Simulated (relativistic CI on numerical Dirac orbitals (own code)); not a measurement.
**One change at a time: Mc³⁺**

Base calculation: Dirac-Coulomb-Breit CI, orbitals from a KLI potential per configuration, QED by a radiative potential, valence Slater integrals scaled by 0.85, P86 correlation energy added to each configuration.

CI space (outside the closed core [Rn] 5f14): 6d¹⁰7s², 6d¹⁰7s7p, 6d¹⁰7s7d, 6d⁹7s²7p, 6d¹⁰7s7f, 6d⁹7s²6f, 6d¹⁰7s8s, 6d¹⁰7s8p, 6d¹⁰7s6f, 6d⁹7s²8s, 6d¹⁰7p7d, 6d¹⁰7s9s, 6d⁹7s²7d, 6d⁹7s²8p, 6d¹⁰7s8d, 6d¹⁰7s9p, 6d¹⁰7s5g, 6d¹⁰7s10s, 6d⁹7s²9s, 6d¹⁰7s9d, 6d¹⁰7s8f, 6d⁹7s²8d, 6d⁹7s²9p, 6d¹⁰7p², 6d⁹7p³, 6d⁹6f7p², 6d¹⁰7d², 6d⁹7p7d², 6d⁹6f7d², 6d¹⁰6f², 6d⁹6f²7p, 6d⁹6f³, 6d¹⁰7f², 6d⁹7p7f², 6d⁹6f7f², 6d¹⁰6f7p, 6d¹⁰7p7f, 6d⁹7p²7f, 6d⁹6f7p7f. Double excitations out of closed p, d and f shells are left out; levels of such configurations are missing from the list, as are those of other unlisted configurations, and high levels can miss mixing partners. These lack a partner that the ground configuration has and come out too high: 6d⁹7s²8s, 6d⁹7s²7d, 6d⁹7s²8p, 6d⁹7s²9s, 6d⁹7s²8d.

The lowest level and the first level of each name with at least 55 % of one term (blank where a level has no safe partner in the second run):

```tsv
Level	Base (cm⁻¹)	Shift (cm⁻¹)
6d¹⁰7s² ¹S0	0.0	0.0
6d¹⁰7s7p ³P°0	73375.8	-394.9
6d¹⁰7s7p ³P°1	80678.2	-352.7
6d¹⁰7s7p ³P°2	143083.7	+353.2
6d⁹7s²7p ³F°2	146676.4	-292.4
6d⁹7s²7p ³F°4	178203.6	-227.2
6d⁹7s²7p ³D°3	184422.8	-212.2
6d⁹7s²7p ¹P°1	185281.1	
6d¹⁰7p² ³P0	190141.6	-937.5
6d⁹7s²7p ³P°0	213004.3	+521.5
6d¹⁰7s8s ³S1	220763.9	+540.9
6d¹⁰7s8s ¹S0	225361.0	+541.8
6d¹⁰7s7d ¹D2	234212.9	+533.2
6d¹⁰7s7d ³D1	235186.9	+609.7
6d¹⁰7s7d ³D2	236622.2	+595.1
6d¹⁰7s7d ³D3	239252.7	+667.5
6d¹⁰7p² ³P1	247271.4	+72.0
6d¹⁰7s8p ³P°0	247829.4	+488.1
6d¹⁰7s8p ³P°1	248412.6	+461.3
6d¹⁰7s6f ³F°4	254976.1	+787.8
6d¹⁰7s6f ³F°3	255273.8	+772.5
6d¹⁰7s6f ³F°2	255429.4	+753.2
```

For a near-neutral ion this model can misplace configurations by up to about 10,000 cm⁻¹ (more where the count of f electrons changes) and terms by 10 to 25 % of their spread. Rates follow the energies as ν³ (E1, M1) or ν⁵ (E2), so they and the lifetimes can be off by large factors. The fine structure of a lone outer electron comes out too small, for d and f at times inverted, and misplaced configurations move strength between like terms.

**Question.** One thing was changed in a second run, which moved the levels as shown. Which?
A. configuration mixing switched off
B. valence Slater integrals scaled by 0.75
C. QED terms removed
D. self-excluded LDA correlation estimate
E. Breit term removed

**Answer.** E. Breit term removed. The Breit term mainly narrows fine-structure intervals, so removing it widens them.

LS names give the leading component of a level, which can be under half, so a name can repeat, a term be missing and a line seem to break the LS rules.

Of two timed runs behind this, the shorter took 12 s of wall time and the longer 13 s, on one thread of Arm Neoverse V1. The hosts were shared with other jobs.
